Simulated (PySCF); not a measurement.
Job file and geometry (Å, from GFN2-xTB) of an NMR shielding run on SMILES C(F)c1c[se]c(Cl)n1, C$_{4}$H$_{3}$ClFNSe, PySCF 2.14.0, density-fitted response routines, GIAO PBE0/pcSseg-1 NMR shielding, non-relativistic, gas phase; density fitting, a coarse starting grid and PySCF grid level 2 are the driver's defaults:

```
$ OMP_NUM_THREADS=1 python probes_run.py task.json out

{"job": {"kind": "nmr", "xc": "PBE0", "basis": "pcSseg-1"}, "charge": 0, "multiplicity": 1}
F     -2.535863     0.105471     0.257420
C     -1.515987    -0.705364    -0.159220
C     -0.189059    -0.032212     0.000132
C      0.010521     1.221612     0.487081
Se     1.816538     1.656235     0.511320
C      2.003535    -0.094670    -0.208567
Cl     3.516266    -0.732624    -0.590556
N      0.911082    -0.738076    -0.375127
H     -1.556584    -1.622167     0.439944
H     -1.698468    -0.949178    -1.212081
H     -0.756558     1.893644     0.823690
```

Question: What does the program print?

Answer: 
```
coarse grid: 52208 points
cycle   1  E = -3169.3966798545  dE =  4.904e-01  |g| = 8.834e-01  |ddm| = 3.620e+00
cycle   2  E = -3169.2730449700  dE =  1.236e-01  |g| = 1.069e+00  |ddm| = 1.297e+00
cycle   3  E = -3169.4532979893  dE = -1.803e-01  |g| = 2.921e-01  |ddm| = 1.042e+00
cycle   4  E = -3169.4717829369  dE = -1.848e-02  |g| = 1.048e-01  |ddm| = 3.179e-01
cycle   5  E = -3169.4739731837  dE = -2.190e-03  |g| = 2.053e-02  |ddm| = 9.576e-02
cycle   6  E = -3169.4740310482  dE = -5.786e-05  |g| = 4.535e-03  |ddm| = 1.606e-02
cycle   7  E = -3169.4740340028  dE = -2.955e-06  |g| = 1.602e-03  |ddm| = 5.732e-03
final grid: 108368 points
cycle   8  E = -3169.4740612429  dE =  7.388e-07  |g| = 2.404e-03  |ddm| = 4.048e-03
cycle   9  E = -3169.4740585874  dE =  2.656e-06  |g| = 4.086e-03  |ddm| = 6.257e-03
cycle  10  E = -3169.4740625152  dE = -3.928e-06  |g| = 5.502e-04  |ddm| = 4.213e-03
cycle  11  E = -3169.4740625986  dE = -8.340e-08  |g| = 4.949e-05  |ddm| = 6.117e-04
cycle  12  E = -3169.4740625992  dE = -6.094e-10  |g| = 1.781e-05  |ddm| = 6.540e-05
converged SCF energy = -3169.4740625992

GIAO shielding tensors (ppm)
atom      isotropic    diamagn.    paramagn.     s11        s22        s33       span
  0 F      437.791     470.204     -32.413    417.802    421.993    473.579     55.777
  1 C       99.863     236.659    -136.796     71.758     77.003    150.830     79.072
  2 C       31.712     256.883    -225.170    -41.977     42.929     94.185    136.162
  3 C       56.078     252.622    -196.544    -21.866     61.498    128.601    150.467
  4 Se     998.527    2996.912   -1998.385    376.077   1277.157   1342.348    966.271
  5 C       11.922     254.051    -242.128    -69.152     46.505     58.414    127.566
  6 Cl     638.373    1144.630    -506.257    343.111    605.256    966.750    623.639
  7 N      -86.022     329.989    -416.011   -355.013    -82.086    179.033    534.046
  8 H       25.724      26.385      -0.661     20.848     26.781     29.543      8.695
  9 H       25.724      26.380      -0.656     20.858     26.778     29.536      8.678
 10 H       24.364      31.112      -6.748     20.563     23.760     28.768      8.204
```

Relativistic effects, spin–orbit coupling among them, are left out; they matter for Se and for the light atoms bonded to it.

Size and cost of the density-fitted run: 182 basis functions, 24 s wall time on 1 thread of an Arm Neoverse V2, shared host; peak memory 0.79 GiB.
